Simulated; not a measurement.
The astatine ion At5+, 80 electrons, occupied as [Hg].

Calculated with a radial shooting solver on a logarithmic mesh with Libxc functionals: non-relativistic Kohn-Sham, TPSS, spin-polarised, spherical densities, point nucleus; meta-GGA in the generalised Kohn-Sham scheme; relativity is left out, which matters for an element this heavy.

Energy parts (eV):
part                       energy
total                  -578654.84
kinetic                 578529.83
electron-nucleus      -1371344.10
Hartree                 224554.29
exchange-correlation    -10394.87

Orbitals (lengths in bohr, moments of r in powers of bohr; <r^-3> diverges for s and p1/2; r(90%) holds 90 % of the orbital's charge):
orbital,occ.,eigenvalue (eV),<r^-3>,<1/r>,r(90%),<r^4>
1s,2,-85259.23,-,84.46,0.0316,4.509e-07
2s,2,-14539.48,-,19.95,0.114,0.00007161
2p,6,-14020.19,21940,19.99,0.102,0.00004465
3s,2,-3569.817,-,7.794,0.273,0.002369
3p,6,-3321.207,4870,7.750,0.265,0.002077
3d,10,-2858.719,876.8,7.689,0.239,0.001355
4s,2,-868.8746,-,3.463,0.579,0.04918
4p,6,-757.7827,1197,3.379,0.588,0.05186
4d,10,-552.5866,194.3,3.212,0.606,0.05758
4f,14,-272.9008,46.44,2.928,0.641,0.07292
5s,2,-202.6522,-,1.519,1.25,1.060
5p,6,-163.4512,242.5,1.422,1.33,1.377
5d,10,-97.6557,29.93,1.197,1.60,2.821
6s,2,-61.5580,-,0.6548,2.75,25.09

The highest occupied level is 6s at -61.558 eV. For comparison, the ionisation energy in NIST's Atomic Spectra Database is 72 eV (theoretical). In exact Kohn-Sham theory the highest level is minus the ionisation energy, but local and semilocal functionals leave it too shallow, through self-interaction and a potential that decays too fast; potentials with the right tail come closer. The electron density at the nucleus is 4.421e+05 e/bohr^3. Summed over all electrons, <r^2> = 36.40 bohr^2, which gives a Langevin (diamagnetic) susceptibility term of -28.8 x 10^-6 cm^3/mol. The density falls to 0.001 e/bohr^3 at r = 3.31 bohr.

Cost: the run behind this took 0.23 s of wall time on one thread (processor not recorded).
